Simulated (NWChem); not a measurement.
```
         SMILES          formula  geometry optimised at
-  ------------  ---------------  ---------------------
A  [Cl][Be][Cl]            BeCl2          PBE0/def2-SVP
B        S[Si]S  SiH2S2, singlet          PBE0/def2-SVP
C  [SH][Pb][SH]  PbH2S2, singlet          PBE0/def2-SVP
D  [Cl][Cd][Cl]            CdCl2          PBE0/def2-SVP
```

Q: Rank by vertical ionisation energy (ΔSCF), lowest first, as NWChem gives it at PBE/def2-SVP; def2 core potentials past Kr. Flexible species stand in one conformer each, which need not be the lowest.

A: C (8.56 eV), B (9.03 eV), D (10.45 eV), A (11.50 eV)
